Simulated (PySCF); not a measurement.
One of the candidates below gave these computed data.

All candidates are C5H4ClFO.

* UV, first state: lowest singlet excitation: 5.12 eV (242 nm, f = 0.012) [TDDFT PBE0/def2-SVPD]
* 13C NMR: chemical shifts (computed TMS as zero) by class: 157.2 (1 C), 152.8 (1 C), 135.4 (1 C), 101.8 (1 C), 30.1 (1 C) ppm [GIAO PBE0/pcSseg-1]
* 1H NMR: chemical shifts (computed TMS as zero) by class: 6.84 (1 H), 4.98 (1 H), 3.38 (2 H) ppm [GIAO PBE0/pcSseg-1]
* Rotational structure: rotational constants A, B, C: 5.258, 0.980, 0.830 GHz [GFN2-xTB]
* Polarisability: 73.5 au [PBE0/def2-SVPD]
* Triplet: lowest triplet excitation (Tamm–Dancoff): 3.77 eV [TDA PBE0/def2-SVPD]
* Dipole: 1.25 D [PBE0/def2-SVPD]

Gas-phase values; electronic properties from PySCF, density fitting. Levels stand in brackets. Geometry: GFN2-xTB; no solvent, vibrations or thermal averaging. NMR values are class means; diastereotopic atoms form classes of their own.

Problem. Which candidate is it?
A. `C/C(=C\Cl)C(F)=C=O`
B. `C=C/C=C(/Cl)C(=O)F`
C. `FC1=COC(Cl)=CC1`
D. `F[C@@H]1C=CO/C1=C/Cl`

Solution. C. It is `FC1=COC(Cl)=CC1`. Numbering: `[F:1][C:2]1=[CH:3][O:4][C:5]([Cl:6])=[CH:7][CH2:8]1`. Its formula, C5H4ClFO, gives 3 degrees of unsaturation: 1 ring and 2 π bonds in the structure found. 5 carbons fall into 5 classes; from least to most shielded: vinylic C–F carbon [C2] (157.2 ppm), vinylic C–Cl carbon [C5] (152.8 ppm), vinylic carbon bearing oxygen [C3] (135.4 ppm), alkene CH carbon [C7] (101.8 ppm), allylic carbon [C8] (30.1 ppm). Hydrogen classes from least to most shielded: 1 H on a vinylic carbon bearing oxygen, C3 (6.84 ppm), 1 H on an alkene CH carbon, C7 (4.98 ppm), 2 H on an allylic carbon, C8 (3.38 ppm). S1 is mainly HOMO→LUMO (weight 0.99); the largest Löwdin shares of the orbital it empties are 0.20 on the cyclic ether oxygen, 0.17 on the alkene CH carbon, 0.15 on the vinylic C–F carbon and 0.12 on the vinylic carbon bearing oxygen, of the orbital it fills 0.21 on the alkene CH carbon, 0.19 on the vinylic C–Cl carbon, 0.16 on the vinylic C–F carbon and 0.13 on the vinylic carbon bearing oxygen. The optimised geometry has point group Cs and is an asymmetric top.

The others, at the same levels:
- `C=C/C=C(/Cl)C(=O)F` fails: its computed 13C shifts are 161.6 (1 C), 159.6 (1 C), 141.2 (1 C), 140.9 (1 C), 128.2 (1 C) ppm, 1H shifts are 8.32 (1 H), 7.31 (1 H), 6.20 (1 H), 6.07 (1 H) ppm and rotational constant A is 2.474 GHz (against 5.258 GHz).
- `F[C@@H]1C=CO/C1=C/Cl` fails: its computed 13C shifts are 164.6 (1 C), 156.9 (1 C), 119.3 (1 C), 110.0 (1 C), 93.4 (1 C) ppm, 1H shifts are 6.75 (1 H), 6.59 (1 H), 6.48 (1 H), 5.71 (1 H) ppm and rotational constant A is 3.467 GHz (against 5.258 GHz).
- `C/C(=C\Cl)C(F)=C=O` fails: its computed 13C shifts are 266.6 (1 C), 134.3 (1 C), 128.6 (1 C), 117.2 (1 C), 12.5 (1 C) ppm, 1H shifts are 5.96 (1 H), 1.83 (3 H) ppm and rotational constant A is 3.785 GHz (against 5.258 GHz).

Each candidate is one conformer, not necessarily the lowest. The conformers computed, where there is a choice (atom-mapped SMILES and torsion angles):
- `[CH2:1]=[CH:2]/[CH:3]=[C:4](/[Cl:5])[C:6](=[O:7])[F:8]`: C1–C2–C3–C4 180°, C3–C4–C6–O7 0°
- `[CH3:1]/[C:2](=[CH:3]\[Cl:4])[C:5]([F:6])=[C:7]=[O:8]`: C1–C2–C5–F6 180°

Timing: 8 timed runs behind this (inputs of 12 atoms) took 20 s to 1.8 min of wall time each (median 66 s), on one thread of various Arm Neoverse and Intel Xeon processors (where recorded). For example: PBE0/pcSseg-1 NMR shielding (4 runs), 20 to 75 s each; TDDFT PBE0/def2-SVPD, 82 s. The times give a sense of scale, and aren't a controlled comparison. Some hosts were shared, so the times are rough.
